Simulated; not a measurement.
Zn (SMILES [Zn]), singlet.

The input:
Input:
```yaml
crystal:
  periodic: [false, false, false]
  atoms:
    - {symbol: Zn, position_ang: [0.00000000, 0.00000000, 0.00000000]}
basis:
  gaussian:
    orbitals: def2-SVP
hamiltonian:
  xc: {name: BHLYP}
```

### Question
What is the computed total energy (BHLYP/def2-SVP run with an electronic-structure code)?

### Answer
-1779.1012 Eh

### Question
What is the computed number of basis functions (BHLYP/def2-SVP)?

### Answer
31
